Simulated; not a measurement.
The gradient vanishes at this geometry of [HfCl2(OH)]+ (point group C2v).

```xyz
5

Hf     0.4459     0.2019     0.0000
Cl     2.3016    -1.1530     0.0000
Cl     0.6517     2.4903     0.0000
O     -1.2568    -0.5691     0.0000
H     -2.1424    -0.9702     0.0000
```
Charge +1, spin multiplicity 1.

Task: Minimum or saddle, according to PBE/def2-TZVP with def2 ECPs, restricted?

Result: First-order saddle, 83i cm⁻¹. Modes (cm⁻¹): 83i, 92, 132, 303, 404, 426 (the lowest ones). The lowest imaginary mode moves mainly H5, O4. Stepping along it and relaxing lowers the energy by 18.57 kJ/mol: the bonds are kept (that point against this one: sorted bond angles differing by up to 15°), and the point group is then Cs (minimum). Spin–orbit coupling is left out, which matters for heavy atoms.
